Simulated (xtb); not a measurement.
C21H24O6Sn3, SMILES [OH][Sn]1([CH2]c2ccccc2)[O][Sn]([OH])([CH2]c2ccccc2)[O][Sn]([OH])([CH2]c2ccccc2)[O]1. All values are semi-empirical tight-binding results from xtb (GFN2-xTB unless named), good for trends rather than for accurate numbers. Geometry optimised at GFN2-xTB. Other conformers were not sampled.

Optimised geometry:

```xyz
54

O     -2.5359    -1.4682     1.7845
Sn    -1.7929    -1.1325     0.0253
C     -3.0549    -1.9597    -1.5604
C     -4.2600    -2.5128    -0.9291
C     -4.2964    -3.8402    -0.5159
C     -5.4259    -4.3569     0.0870
C     -6.5331    -3.5510     0.2936
C     -6.5019    -2.2242    -0.1027
C     -5.3725    -1.7084    -0.7059
O      0.0357    -1.7897     0.1665
Sn     1.8138    -1.0446    -0.0551
O      2.4567    -1.5969    -1.7956
C      3.1656    -1.6632     1.5485
C      4.3573    -2.2572     0.9277
C      5.4517    -1.4647     0.5988
C      6.5681    -2.0199     0.0057
C      6.6030    -3.3755    -0.2751
C      5.5124    -4.1705     0.0361
C      4.3967    -3.6146     0.6292
O      1.4953     0.8612    -0.2832
Sn    -0.0555     2.0354    -0.1197
O     -0.1454     2.9266    -1.8351
C     -0.0295     3.4853     1.5180
C     -0.0223     4.8294     0.9238
C     -1.2164     5.4709     0.6143
C     -1.2105     6.7285     0.0452
C     -0.0094     7.3608    -0.2301
C      1.1854     6.7248     0.0626
C      1.1785     5.4667     0.6313
O     -1.5485     0.7966    -0.0879
H     -1.9186    -1.2936     2.4999
H     -3.2613    -1.1184    -2.2214
H     -2.4395    -2.7132    -2.0503
H     -3.4255    -4.4601    -0.6676
H     -5.4416    -5.3890     0.4037
H     -7.4142    -3.9532     0.7708
H     -7.3587    -1.5892     0.0662
H     -5.3362    -0.6712    -1.0039
H      2.1615    -1.0265    -2.5098
H      3.3861    -0.7600     2.1164
H      2.5897    -2.3738     2.1393
H      5.4140    -0.4057     0.8079
H      7.4111    -1.3934    -0.2451
H      7.4736    -3.8092    -0.7438
H      5.5303    -5.2258    -0.1914
H      3.5375    -4.2256     0.8605
H     -0.0338     2.3359    -2.5843
H     -0.9299     3.2751     2.0941
H      0.8711     3.2668     2.0914
H     -2.1489     4.9663     0.8174
H     -2.1445     7.2153    -0.1919
H     -0.0044     8.3420    -0.6804
H      2.1246     7.2087    -0.1604
H      2.1075     4.9605     0.8481
```

A frequency run showed that this geometry is not a minimum.

For metal compounds this method's bond lengths and energies can be far off.

Computed properties:
The orbital gap is 2.42 eV.

Computed atomic charges and the Wiberg bond orders between heavy atoms:
charges (e) O1 -0.46, Sn2 0.50, C3 -0.08, C4 0.00, C5 -0.04, C6 -0.03, C7 -0.03, C8 -0.03, C9 -0.04, O10 -0.52, Sn11 0.50, O12 -0.46, C13 -0.08, C14 0.00, C15 -0.04, C16 -0.03, C17 -0.03, C18 -0.03, C19 -0.04, O20 -0.53, Sn21 0.50, O22 -0.46, C23 -0.08, C24 0.00, C25 -0.04, C26 -0.03, C27 -0.03, C28 -0.03, C29 -0.04, O30 -0.52, H31 0.34, H32 0.09, H33 0.09, H34 0.04, H35 0.04, H36 0.04, H37 0.04, H38 0.04, H39 0.34, H40 0.08, H41 0.09, H42 0.03, H43 0.04, H44 0.04, H45 0.04, H46 0.04, H47 0.34, H48 0.09, H49 0.09, H50 0.04, H51 0.04, H52 0.04, H53 0.04, H54 0.03. Bond orders O1–Sn2 0.99, Sn2–C3 0.51, C3–C4 1.09, C4–C5 1.39, C5–C6 1.46, C6–C7 1.43, C7–C8 1.43, C4–C9 1.39, C8–C9 1.46, Sn2–O10 0.80, O10–Sn11 0.81, Sn11–O12 0.99, Sn11–C13 0.51, C13–C14 1.09, C14–C15 1.39, C15–C16 1.46, C16–C17 1.43, C17–C18 1.43, C14–C19 1.39, C18–C19 1.46, Sn11–O20 0.81, O20–Sn21 0.80, Sn21–O22 0.98, Sn21–C23 0.52, C23–C24 1.09, C24–C25 1.39, C25–C26 1.46, C26–C27 1.43, C27–C28 1.43, C24–C29 1.39, C28–C29 1.46, Sn2–O30 0.80, Sn21–O30 0.81.
